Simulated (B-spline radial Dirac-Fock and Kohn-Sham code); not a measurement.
# Np²⁶⁺: scattering cross sections and density moments

System: neptunium as Np²⁶⁺, [Kr] 4d10 4f14 5s2 5p5.

Model: relativistic Hartree-Fock (Dirac-Fock) wave functions, averaged over the configuration. Program: an atomic code on a B-spline grid.

```
Sum of ⟨r⟩                          : 18.42 bohr
Sum of ⟨r²⟩                         : 8.039 bohr²
Sum of ⟨1/r⟩                        : 777.00 per bohr
Langevin diamagnetic susceptibility : -6.37 × 10⁻⁶ cm³/mol
Lamb shielding (α²/3)Σ⟨1/r⟩         : 13790 ppm
```

Coherent scattering is the Thomson cross section weighted by f₀², without anomalous dispersion; incoherent scattering is Klein-Nishina weighted by S. The Lamb formula is the non-relativistic shielding expression. Electron correlation is left out. A dash stands where the photon energy is too low for the approximation behind that column; near and below the binding energies the other columns are rough too.

```
hν (keV)  coherent (b)  incoherent (b)  incoherent per electron (b)
       1          2969               –                            –
       2          2919               –                            –
       5          2613           2.266                       0.0338
 17.4793          1168           11.27                        0.168
      50         297.1           22.07                        0.329
     100         98.59           25.38                        0.379
     200         29.75           24.13                        0.360
     500         5.563           18.60                        0.278
```

Incoherent scattering overtakes coherent scattering between 200 and 500 keV.

Values without a named source are computed, but for edge energies of neutral atoms, which are taken from tables.
